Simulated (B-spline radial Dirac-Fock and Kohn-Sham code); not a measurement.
Method: Dirac-Fock energy differences between relaxed states, corrected for Breit and QED terms. Computed with a radial finite-basis atomic code. Free atoms and ions in their tabulated ground configurations, energies from the vacuum level.

Q: Order these levels by binding energy, lowest first.
A. Hf³⁺ 4p3/2
B. Pd²⁺ 3p3/2
C. Cr²⁺ 2s
D. Pu⁶⁺ 4d5/2
E. Cd⁵⁺ 3p3/2
F. Ba³⁺ 3d3/2

A: A (422.6 eV), B (568.9 eV), E (707.7 eV), C (730.3 eV), F (832.3 eV), D (892.3 eV).

Q: Order these levels by binding energy, lowest first.
A. Nb³⁺ 3p1/2
B. Ca⁴⁺ 2s
C. Rg 5p3/2
D. Au⁵⁺ 4d3/2
E. Md⁷⁺ 4f7/2
F. Es⁶⁺ 4f7/2

A: A (421.9 eV), D (438.0 eV), C (456.7 eV), B (511.3 eV), F (647.5 eV), E (725.5 eV).

Q: Order these levels by binding energy, lowest first.
A. Nd⁴⁺ 3d3/2
B. Fr⁺ 4p1/2
C. Pa⁷⁺ 4f5/2
D. Ru⁵⁺ 3p3/2
E. Ru²⁺ 3p1/2
F. Zn⁺ 2p3/2

A: C (464.8 eV), E (517.4 eV), D (549.2 eV), B (1021.6 eV), F (1039.0 eV), A (1064.1 eV).
